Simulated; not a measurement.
Trial structure: [germanium monoxide]+, multiplicity 4.

```xyz
2

Ge     0.8056    -0.0088     0.0385
O     -0.8056     0.0088    -0.0385
```
Charge +1, spin multiplicity 4.

**Question.** Where does a relaxation with B3LYP (VWN5)/def2-TZVP, unrestricted as run take it?

**Answer.** After 8 energy evaluations the energy has fallen by 150.9 kJ/mol and the Ge–O bond has stretched so far that it counts as broken by distance. The end point (C∞v) is a minimum, a loosely held Ge···O pair with a stretching wavenumber of 220 cm⁻¹.

Final geometry:
```xyz
2

Ge     1.2340    -0.0135     0.0590
O     -1.2340     0.0135    -0.0590
```

At this level the state lies 314.1 kJ/mol above the end found at multiplicity 2. At the end point <S²> = 3.76. Bonds are judged by distance (1.2 times the sum of covalent radii, 1.32 for bridging hydrogen, 1.5 where pieces are held stiffly; atoms across a flat four-ring of two O, N, S or halogen bridges, and doubly bridged s-block atoms, are not joined).
